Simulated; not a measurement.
Reactions of `[SiH3]S[SiH2]Cl`.

Calculated with an electronic-structure code (gas phase, PBE0-D4/def2-TZVP geometries, no zero-point term in ΔE). CCSD(T)/CBS adds triple-zeta CCSD(T) − MP2 to the extrapolated MP2 energy (def2 sets, frozen cores). This one scheme is used for every species. Functionals use def2-TZVPP. For Ge, Se outer-core shells are correlated without core-valence functions, which leaves a few kJ/mol of doubt a bond. Scalar relativity is left out up to krypton. Each species was taken in one conformer, which may not be the lowest.

```csv
reaction,CCSD(T)/CBS(def2) (eV)
`[SiH3]S[SiH2]Cl` + `[BH2][AlH][O][SiH2]C` → `[BH2][AlH][O][SiH3]` + `C[SiH2]S[SiH2]Cl`,0.04
`[SiH3]S[SiH2]Cl` + `N[SiH2][SiH3]` → `[SiH3][SiH2]N[SiH2]Cl` + `[SiH3]S`,-0.06
`[SiH3]S[SiH2]Cl` + `[SiH3][GeH3]` → `[SiH3][GeH2][SiH3]` + `S[SiH2]Cl`,0.42
`[SiH3]S[SiH2]Cl` + CH₃NH₂ → `NC[SiH2]S[SiH3]` + HCl,1.11
`[SiH3]S[SiH2]Cl` + `C=CCC=O` → `O=C[SiH2]Cl` + `C=CCS[SiH3]`,?
`[SiH3]S[SiH2]Cl` + `O=C(O)O` → `O=C(O)O[SiH3]` + `S[SiH2]Cl`,-0.19
`[SiH3]S[SiH2]Cl` + `C[CH]1[CH2][AlH]1` → `C[SiH2]S[SiH2]Cl` + `[CH2]1[CH2][AlH]1`,?
`[SiH3]S[SiH2]Cl` + `CB(O)C=[Se]` → `O[SiH2]S[SiH2]Cl` + `CBC=[Se]`,?
`[SiH3]S[SiH2]Cl` + `CO[SiH](O)F` → `CO[SiH](F)O[SiH2]Cl` + `[SiH3]S`,-0.51
`[SiH3]S[SiH2]Cl` + `COBC=O` → `CO[SiH2]S[SiH3]` + `O=CBCl`,0.62
```

**Question.** Fill in the missing values. (Best estimate.)

**Answer.** Computed: `[SiH3]S[SiH2]Cl` + `C=CCC=O` → `O=C[SiH2]Cl` + `C=CCS[SiH3]`: +1.29 eV; `[SiH3]S[SiH2]Cl` + `C[CH]1[CH2][AlH]1` → `C[SiH2]S[SiH2]Cl` + `[CH2]1[CH2][AlH]1`: -0.50 eV; `[SiH3]S[SiH2]Cl` + `CB(O)C=[Se]` → `O[SiH2]S[SiH2]Cl` + `CBC=[Se]`: +0.47 eV.

Largest T1 diagnostic: 0.018, for `CBC=[Se]`.

Wall-clock times of runs on species here (2 to 14 atoms): PBE0-D4/def2-TZVPP single point (28 runs), 0.2 to 8 s each on 2 to 4 threads, plus one NVIDIA H100 GPU for 2 of the runs; PBE0-D4/def2-TZVP vibrational analysis (19 runs), 1.5 s to 6.3 min each on 2 to 4 threads. They ran on various AMD EPYC, Arm Neoverse and Intel Xeon processors (where recorded). Some hosts and some GPUs were shared, and the program was a development build.
